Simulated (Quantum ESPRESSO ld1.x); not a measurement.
Species: the neptunium ion Np2+. Configuration: [Rn] 5f5. Method: Dirac Kohn-Sham, PBE, spin-unpolarised, spherical densities, point nucleus; open shells are shared between the two j in proportion to 2j + 1; computed with ld1.x of Quantum ESPRESSO 7.5.

Radial electron density D(r) = 4 pi r^2 rho(r):

```
   r/bohr * D(r) (the largest magnitude, 180, reaches the edge; | marks zero)
 0.001127 |        *
 0.001515 |            *
 0.002036 |                 *
 0.002738 |                       *
 0.003681 |                              *
 0.004949 |                                     *
 0.006654 |                                          *
 0.008946 |                                           *
  0.01203 |                                         *
  0.01617 |                                      *
  0.02174 |                                       *
  0.02923 |                                               *
   0.0393 |                                                      *
  0.05283 |                                                  *
  0.07103 |                                            *
   0.0955 |                                                 *
   0.1284 |                                                   *
   0.1726 |                                    *
   0.2321 |                                  *
   0.3096 |                                     *
   0.4162 |                      *
   0.5596 |            *
   0.7523 |          *
    1.011 |      *
     1.36 |   *
    1.828 | *
    2.458 |*
    3.305 *
    4.443 *
    5.974 *
```

D(r) has 4 maxima, at r = 0.00859, 0.0416, 0.116, 0.286 bohr, and minima at 0.0178, 0.0728, 0.206 bohr, inside which lie 2.08, 10.84, 30.25 electrons.

The run behind this took 1.1 s on one thread (processor not recorded).
